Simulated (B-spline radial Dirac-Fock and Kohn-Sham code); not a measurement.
## Photoemission from Db⁴⁺ at 4000 eV, detector at θ = 30°, φ = 0°

System: dubnium as Db⁴⁺ in the configuration 1s2 2s2 2p6 3s2 3p6 3d10 4s2 4p6 4d10 4f14 5s2 5p6 5d10 5f14 6s2 6p6 6d1 (predicted ground configuration). Calculated with a B-spline atomic structure program, using Dirac-Hartree-Slater photoionisation with a Latter tail; cross sections with all multipoles, angular parameters from the dipole term and its interference with E2. Thresholds are orbital energies of the model. For linearly polarised light dσ/dΩ = σ/(4π) [1 + β P₂(cos θ) + (δ + γ cos²θ) sin θ cos φ], with θ from the polarisation vector and φ the angle between the beam and the projection of the electron momentum on the plane normal to the polarisation. The dipole factor is 1 + βP₂ and the non-dipole term is the rest of the bracket. Open shells are filled statistically over j.

| subshell | threshold (eV) | σ (kb) | β | γ | δ | dipole factor | non-dipole term | dσ/dΩ (kb/sr) |
| --- | --- | --- | --- | --- | --- | --- | --- | --- |
| 4s | 2366.8 | 7.71 | 1.27 | 1.17 | 0.004 | 1.791 | +0.441 | 1.37 |
| 4p1/2 | 2160.1 | 8.31 | 1.32 | 0.96 | -0.004 | 1.822 | +0.358 | 1.44 |
| 4p3/2 | 1651.6 | 31.7 | 1.30 | 0.26 | -0.002 | 1.810 | +0.095 | 4.81 |
| 4d3/2 | 1324.0 | 41.0 | 1.14 | -0.08 | 0.020 | 1.713 | -0.019 | 5.53 |
| 4d5/2 | 1236.1 | 56.9 | 1.33 | -0.06 | 0.018 | 1.832 | -0.012 | 8.24 |
| 4f5/2 | 803.4 | 34.2 | 1.09 | 0.43 | 0.131 | 1.679 | +0.228 | 5.18 |
| 4f7/2 | 778.1 | 41.9 | 1.07 | 0.47 | 0.131 | 1.668 | +0.244 | 6.38 |
| 5s | 605.1 | 2.72 | 1.40 | 0.82 | -0.004 | 1.878 | +0.307 | 0.473 |
| 5p1/2 | 515.8 | 2.90 | 1.59 | 0.50 | -0.030 | 1.995 | +0.173 | 0.501 |
| 5p3/2 | 377.4 | 9.00 | 1.47 | 0.10 | -0.009 | 1.921 | +0.033 | 1.40 |
| 5d3/2 | 245.8 | 9.23 | 1.31 | -0.03 | 0.026 | 1.822 | +0.001 | 1.34 |
| 5d5/2 | 225.4 | 12.5 | 1.43 | 0.02 | 0.021 | 1.896 | +0.019 | 1.90 |
| 5f5/2 | 75.16 | 4.74 | 1.13 | 0.52 | 0.122 | 1.709 | +0.254 | 0.741 |
| 5f7/2 | 71.53 | 5.71 | 1.10 | 0.56 | 0.123 | 1.690 | +0.270 | 0.891 |
| 6s | 131.5 | 0.630 | 1.44 | 0.75 | -0.005 | 1.899 | +0.280 | 0.109 |
| 6p1/2 | 102.3 | 0.589 | 1.63 | 0.41 | -0.030 | 2.021 | +0.141 | 0.101 |
| 6p3/2 | 77.31 | 1.55 | 1.50 | 0.07 | -0.009 | 1.941 | +0.023 | 0.242 |
| 6d3/2 | 44.26 | 0.0959 | 1.34 | -0.02 | 0.027 | 1.838 | +0.006 | 0.0141 |
| 6d5/2 | 42.17 | 0.125 | 1.45 | 0.04 | 0.021 | 1.904 | +0.026 | 0.0192 |
